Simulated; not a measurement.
V3+, configuration [Ar] 3d2.

All-electron calculation, Dirac Kohn-Sham, PBEsol, spin-unpolarised, spherical densities, point nucleus; open shells are shared between the two j in proportion to 2j + 1. Program: a radial shooting solver on a logarithmic mesh with Libxc functionals.

Energy parts (eV):
part                      energy
total                 -25745.500
kinetic                26020.942
electron-nucleus      -60671.650
Hartree                10081.548
exchange-correlation   -1176.339

Orbitals (lengths in bohr, moments of r in powers of bohr):
orbital  occ.  eigenvalue (eV)     <r^2>       <r^4>
1s1/2       2        -5391.969  0.005945  0.00009096
2s1/2       2        -636.6527    0.1125     0.02223
2p1/2       2        -542.2573   0.09152     0.01724
2p3/2       4        -535.1718   0.09325     0.01784
3s1/2       2        -103.5432     1.012       1.636
3p1/2       2         -77.7333     1.146       2.235
3p3/2       4         -76.8658     1.163       2.302
3d3/2     0.8         -36.9607     1.715       6.269
3d5/2     1.2         -36.8758     1.722       6.320

The highest occupied level is 3d5/2 at -36.876 eV. Summed over all electrons, <r^2> = 13.20 bohr^2, which gives a Langevin (diamagnetic) susceptibility term of -10.5 x 10^-6 cm^3/mol. For comparison, the ionisation energy in NIST's Atomic Spectra Database is 46.709 eV (measured). In exact Kohn-Sham theory the highest level is minus the ionisation energy, but local and semilocal functionals leave it too shallow, through self-interaction and a potential that decays too fast; potentials with the right tail come closer. The density falls to 0.001 e/bohr^3 at r = 2.79 bohr.

Beside tabulated values, note that spin-unpolarised runs miss the spin-polarisation part of the exchange energy of open shells.

The calculation behind this needed 0.13 s of wall time on one thread (processor not recorded).
